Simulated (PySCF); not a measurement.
Identify the unknown among the candidates.

- Dipole: 0.00 D [PBE0/pcSseg-1]
- 1H NMR: chemical shifts (computed TMS as zero) by class: 1.47 (12 H) ppm [GIAO PBE0/pcSseg-1]
- 13C NMR: chemical shifts (computed TMS as zero) by class: 30.9 (6 C) ppm [GIAO PBE0/pcSseg-1]
- Rotational structure: rotational constants A, B, C: 4.371, 4.371, 2.512 GHz [GFN2-xTB]

Gas-phase values; electronic properties from PySCF, density fitting. Levels stand in brackets. Geometry: GFN2-xTB, one conformer, isolated molecule. NMR values are class means; diastereotopic atoms form classes of their own.

Task: Which candidate is it?
A. `C=COCCCC`
B. `OCC1CCCC1`
C. `C1CCCCC1`
D. `C1=C[C@H]2CC[C@@H]1C2`

Result: C. It is `C1CCCCC1`. Numbering: `[CH2:1]1[CH2:2][CH2:3][CH2:4][CH2:5][CH2:6]1`. Its formula, C6H12, gives 1 degree of unsaturation: 1 ring and 0 π bonds in the structure found. 6 carbons fall into 1 class: ring CH2 carbon [C1/C2/C3/C4/C5/C6] (30.9 ppm, 6 C). All hydrogens form one class (1.47 ppm): methylene hydrogen. The vanishing dipole is forced by symmetry. The optimised geometry has point group D3d and is an oblate symmetric top.

The others, at the same levels:
- `OCC1CCCC1` fails: it has 4 carbon classes against 1; its computed 13C shifts are 74.1 (1 C), 49.2 (1 C), 32.8 (2 C), 29.8 (2 C) ppm, 1H shifts are 3.79 (2 H), 1.95 (2 H), 1.73 (1 H), 1.67 (2 H), 1.59 (2 H), 1.05 (2 H), -0.20 (1 H) ppm and rotational constant A is 5.541 GHz (against 4.371 GHz).
- `C=COCCCC` fails: it has 6 carbon classes against 1; its computed 13C shifts are 160.2 (1 C), 86.6 (1 C), 70.2 (1 C), 36.4 (1 C), 22.7 (1 C), 16.9 (1 C) ppm, 1H shifts are 6.78 (1 H), 4.12 (1 H), 4.04 (1 H), 3.60 (2 H), 1.73 (2 H), 1.23 (2 H), 1.14 (3 H) ppm and rotational constant A is 10.715 GHz (against 4.371 GHz).
- `C1=C[C@H]2CC[C@@H]1C2` fails: it has 10 hydrogens where the 1H data count 12; its computed 13C shifts are 144.4 (2 C), 52.7 (1 C), 45.0 (2 C), 27.2 (2 C) ppm, 1H shifts are 6.38 (2 H), 2.75 (2 H), 1.75 (2 H), 1.42 (1 H), 1.06 (2 H), 1.02 (1 H) ppm and rotational constant A is 3.996 GHz (against 4.371 GHz).

Each candidate is one conformer, not necessarily the lowest. The conformers computed, where there is a choice (atom-mapped SMILES and torsion angles):
- `[CH2:1]=[CH:2][O:3][CH2:4][CH2:5][CH2:6][CH3:7]`: C1–C2–O3–C4 0°, C2–O3–C4–C5 180°, O3–C4–C5–C6 180°, C4–C5–C6–C7 180°

The conformers of `OCC1CCCC1` and `C1=C[C@H]2CC[C@@H]1C2` aren't listed.

Time and hardware: 4 timed runs behind this (PBE0/pcSseg-1 NMR shielding; inputs of 17 to 19 atoms) took 13 to 32 s of wall time each, on one thread (processor not recorded).
